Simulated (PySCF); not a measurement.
Cartesian coordinates in Å; atom numbers follow the order of the lines, from 1:
```xyz
15

C    -1.4305    0.8758   -1.0049
C    -0.4797   -0.1636   -0.4221
C    -0.9775   -0.6991    0.9159
O     0.7772    0.4460   -0.2426
Si    2.2678   -0.1111   -0.4777
Cl    3.3963    1.4473    0.0485
H    -2.4013    0.4296   -1.2010
H    -1.0249    1.2671   -1.9344
H    -1.5482    1.6985   -0.3045
H    -0.3733   -0.9985   -1.1284
H    -0.2715   -1.4245    1.3130
H    -1.0722    0.1186    1.6260
H    -1.9453   -1.1770    0.7915
H     2.4972   -0.4450   -1.8819
H     2.5814   -1.2561    0.3751
```

Non-relativistic, one averaged value for each set of equivalent atoms, one conformer, no solvent model. Shielding tensors at PBE0/pcSseg-1 (GIAO); geometry: GFN2-xTB; PySCF 2.14.0 with density-fitted response routines.

Shifts are taken against calculated references (same method and geometry level): ¹³C (186.93 ppm), ¹H (31.72 ppm), ²⁹Si (349.16 ppm) vs TMS; ¹⁷O (336.08 ppm) vs H2O; HCl for ³⁵Cl (949.78 ppm).

```
               atoms  nucleus  count  Hirshfeld charge  δ (ppm)
                  O4      ¹⁷O      1             -0.22     72.0
                  C2      ¹³C      1              0.06     68.4
             H14/H15       ¹H      2             -0.08        ?
                 H10       ¹H      1              0.03     4.08
               C1/C3      ¹³C      2             -0.12     27.0
                 Cl6     ³⁵Cl      1             -0.12        5
                 Si5     ²⁹Si      1              0.39    -23.7
H7/H8/H9/H11/H12/H13       ¹H      6              0.04        ?
```

**Question.** Estimate the values marked ?.

**Answer.** 
- H14/H15: 5.34 ppm, hydrogen on a silicon bonded to Cl, O
- H7/H8/H9/H11/H12/H13: 1.30 ppm, hydrogen on a methyl carbon

Shifts are as computed. Against solution values, carbons near 30 ppm lie about +3 ppm off and those near 130 ppm about +5 ppm. Of 1211 compounds with measured shifts, 218 miss one by over three times the rms of a fit or turn the order of signals round; such compounds aren't used in these exercises. Experimental scales use liquid or dissolved standards, which lie at an offset from isolated H2O (liquid H2O: subtract about 36 ppm).

Time and hardware: the PBE0/pcSseg-1 NMR shielding run behind this (15 atoms in its input) took 55 s on one thread (processor not recorded).
